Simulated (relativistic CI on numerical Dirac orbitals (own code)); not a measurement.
## Lv⁵⁹⁺: sensitivity of the levels to the model

Base calculation: Dirac-Coulomb-Breit CI, KLI orbitals optimised for each configuration, QED by a radiative potential, unscaled Slater integrals.

CI space (outside the closed core [Ar] 3d10): 4s²4p⁶4d¹⁰4f¹¹, 4s²4p⁶4d⁹4f¹², 4s²4p⁶4d⁸4f¹³, 4s²4p⁶4d¹⁰4f¹⁰5s, 4s²4p⁶4d¹⁰4f⁹5s², 4s²4p⁵4d¹⁰4f¹², 4s²4p⁶4d¹⁰4f¹⁰5p, 4s²4p⁶4d¹⁰4f⁹5s5p, 4s²4p⁶4d⁹4f¹¹5s, 4s²4p⁶4d⁹4f¹⁰5s², 4s²4p⁴4d¹⁰4f¹³, 4s²4p⁶4d⁸4f¹²5s, 4s²4p⁶4d¹⁰4f⁹5p², 4s4p⁶4d¹⁰4f¹², 4s²4p⁵4d⁹4f¹³, 4s²4p⁶4d¹⁰4f¹⁰6s, 4p⁶4d¹⁰4f¹³, 4s4p⁶4d⁹4f¹³, 4s4p⁵4d¹⁰4f¹³, 4s4p⁶4d¹⁰4f¹¹5s, 4p⁶4d¹⁰4f¹²5s, 4p⁶4d¹⁰4f¹²5p, 4p⁶4d¹⁰4f¹¹5s². Levels of other configurations are missing.

Variants: (1) Breit term removed; (2) one mean potential for all configurations. Shifts of the energy above 4s²4p⁶4d¹⁰4f¹¹ ⁴I°15/2, in eV, for the lowest level and the first level of each name with at least 55 % of one term (blank where a level changes its place among those of its configuration and J or its character, or is not in the variant):

| Level | Base | Δ(1) | Δ(2) |
| --- | --- | --- | --- |
| 4s²4p⁶4d¹⁰4f¹¹ ⁴I°15/2 | 0.000 | 0.000 | 0.000 |
| 4s²4p⁶4d¹⁰4f¹¹ ²D°5/2 | 18.928 | -1.369 | -0.025 |
| 4s²4p⁶4d¹⁰4f¹¹ ⁴I°13/2 | 45.446 | +0.903 | +0.030 |
| 4s²4p⁶4d¹⁰4f¹¹ ⁴F°7/2 | 53.776 | +0.147 | +0.018 |
| 4s²4p⁶4d¹⁰4f¹¹ ⁴G°9/2 | 57.920 | +0.146 | +0.014 |
| 4s²4p⁶4d¹⁰4f¹¹ ²P°1/2 | 60.772 | -0.148 | +0.009 |
| 4s²4p⁶4d¹⁰4f¹¹ ²I°13/2 | 61.493 | +1.204 | +0.011 |
| 4s²4p⁶4d¹⁰4f¹¹ ²L°17/2 | 63.471 | +1.945 | +0.009 |
| 4s²4p⁶4d¹⁰4f¹¹ ⁴D°7/2 | 65.281 | -0.088 | +0.006 |
| 4s²4p⁶4d¹⁰4f¹¹ ²G°7/2 | 77.801 | +0.146 | -0.011 |
| 4s²4p⁶4d¹⁰4f¹¹ ⁴I°11/2 | 94.187 | +1.886 | +0.055 |
| 4s²4p⁶4d¹⁰4f¹¹ ²K°13/2 | 104.244 | +2.457 | +0.044 |
| 4s²4p⁶4d¹⁰4f¹¹ ²L°15/2 | 108.802 | +2.840 | +0.039 |
| 4s²4p⁶4d¹⁰4f¹¹ ⁴D°1/2 | 111.597 | +1.125 | +0.034 |
| 4s²4p⁶4d⁹4f¹² ⁴K17/2 | 539.484 | +2.691 | -0.460 |
| 4s²4p⁶4d⁹4f¹² ⁴H13/2 | 542.266 | +2.064 | -0.460 |
| 4s²4p⁶4d⁹4f¹² ⁴I15/2 | 549.096 | +2.442 | -0.460 |

At this charge energies of transitions that change n are usually good to better than 1 %, and those within a shell (Δn = 0) to a few per cent.

Ionisation energy from the two ground configurations alone: base 3758.69 eV; Breit term removed 3760.2 eV.

LS names give the leading component of a level, which can be under half, so a name can repeat, a term be missing and a line seem to break the LS rules.

Cost: 3 timed runs behind this needed 9.7 to 11 s of wall time each, on one thread (processor not recorded).
